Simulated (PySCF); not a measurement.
C3H9NSi, SMILES N(C=C)([SiH3])C. Heavy atoms are numbered as in [CH2:1]=[CH:2][N:3]([CH3:4])[SiH3:5]. Hydrogens are named by the atom that carries them.

Coordinates come from a B3LYP-D3(BJ)/def2-SVP optimisation. The values are those of a single conformer.

The numbers are results of CAM-B3LYP/def2-TZVP (PySCF), not measurements.

ESP charges are fitted to the potential on shells at 1.4 to 2.0 van der Waals radii. Atomic charges (e), one atom of each kind:

```csv
atom,Löwdin,IAO,ESP fit,Mulliken,meta-Löwdin
C1 (CH2),-0.28,-0.42,-0.67,-0.38,-0.37
C2 (CH),-0.26,-0.02,-0.07,-0.02,0.00
N3,0.01,-0.47,0.08,-0.16,-0.38
C4 (CH3),-0.32,-0.29,-0.48,-0.30,-0.22
Si5 (SiH3),0.24,0.78,0.23,0.25,0.63
H on C1,0.12,0.14,0.24,0.12,0.11
H on C2,0.14,0.14,0.16,0.11,0.11
H on C4,0.12,0.15,0.16,0.13,0.12
H on Si5,-0.04,-0.14,-0.06,-0.03,-0.11
```

Computed Mayer and Wiberg (Löwdin basis) orders of the bonds:
| bond | Mayer | Wiberg |
|---|---|---|
| C1–C2 | 1.81 | 2.13 |
| C2–N3 | 1.10 | 1.44 |
| N3–C4 | 0.94 | 1.30 |
| N3–Si5 | 1.07 | 1.23 |
